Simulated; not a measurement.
Reactions of `[OH][GaH][SeH]`.

Program: an electronic-structure code. Geometries: PBE0-D4/def2-TZVP. ΔE: electronic, gas phase. CCSD(T)/CBS adds triple-zeta CCSD(T) − MP2 to the extrapolated MP2 energy (def2 sets, frozen cores). This one scheme is used for every species, atoms too. Double bonds are as drawn, so ΔE can hold a change between cis and trans. DFT in def2-TZVPP. No spin–orbit coupling; open shells (•) take unrestricted orbitals. Spin–orbit coupling would lower the free atoms: a little for O; clearly for Ga, Se. Bonds to Ga, Se, Zn are less sure, by a few kJ/mol each and by 10 to 20 or more in all where they break to atoms, as the def2 sets lack core-valence functions. Scalar relativity is left out up to krypton. One conformer a species, not always the lowest.

| reaction | ωB97X-V (kJ/mol) | PBE0-D4 (kJ/mol) | B2PLYP (kJ/mol) | CCSD(T)/CBS(def2) (kJ/mol) |
| --- | --- | --- | --- | --- |
| `[OH][GaH][SeH]` + `C=C[SiH3]` → `C=C([SiH3])[SeH]` + `[OH][GaH2]` | 140 | 141 | 143 | 143 |
| `[OH][GaH][SeH]` + H₂S → `[OH][GaH][SH]` + H₂Se | 11 | 13 | 13 | 14 |
| `[OH][GaH][SeH]` + H₂Se → `[SeH][SeH]` + `[OH][GaH2]` | 106 | 106 | 107 | 113 |
| `[OH][GaH][SeH]` + `B[Si](F)(F)F` → `[OH][GaH][Si](F)(F)F` + `B[SeH]` | -13 | -20 | -16 | -15 |
| `[OH][GaH][SeH]` + `C/C=C\F` → `C/C=C(\F)[SeH]` + `[OH][GaH2]` | 148 | 152 | 153 | 155 |
| `[OH][GaH][SeH]` + H–F → `[OH][GaH][F]` + H₂Se | 9 | 25 | 11 | 23 |
| `[OH][GaH][SeH]` + `C[O][Zn][OH]` → `[OH][Zn][SeH]` + `C[O][GaH][OH]` | -41 | -39 | -39 | -43 |
| `[OH][GaH][SeH]` + `COCCC#N` → `CO[CH2][GaH][OH]` + `N#CC[SeH]` | 159 | 160 | 157 | 157 |
| `[OH][GaH][SeH]` → Ga• + 3 H• + O• + Se• | 1720 | 1687 | 1686 | 1735 |
| `[OH][GaH][SeH]` + `BCN=C` → `C=N[CH2][GaH][OH]` + `B[SeH]` | 30 | 26 | 27 | 22 |

Largest T1 diagnostic: 0.017, for `C[O][Zn][OH]`.

Wall-clock times of runs on species here (2 to 13 atoms): PBE0-D4/def2-TZVPP single point (23 runs), 0.15 to 9 s each on 2 to 4 threads; PBE0-D4/def2-TZVP vibrational analysis (17 runs), 1.2 s to 5.5 min each on 2 to 4 threads, plus one NVIDIA H100 GPU for one of the runs. They ran on various AMD EPYC, Arm Neoverse and Intel Xeon processors (where recorded). Some hosts and some GPUs were shared, so the times are rough. The program was a development build.
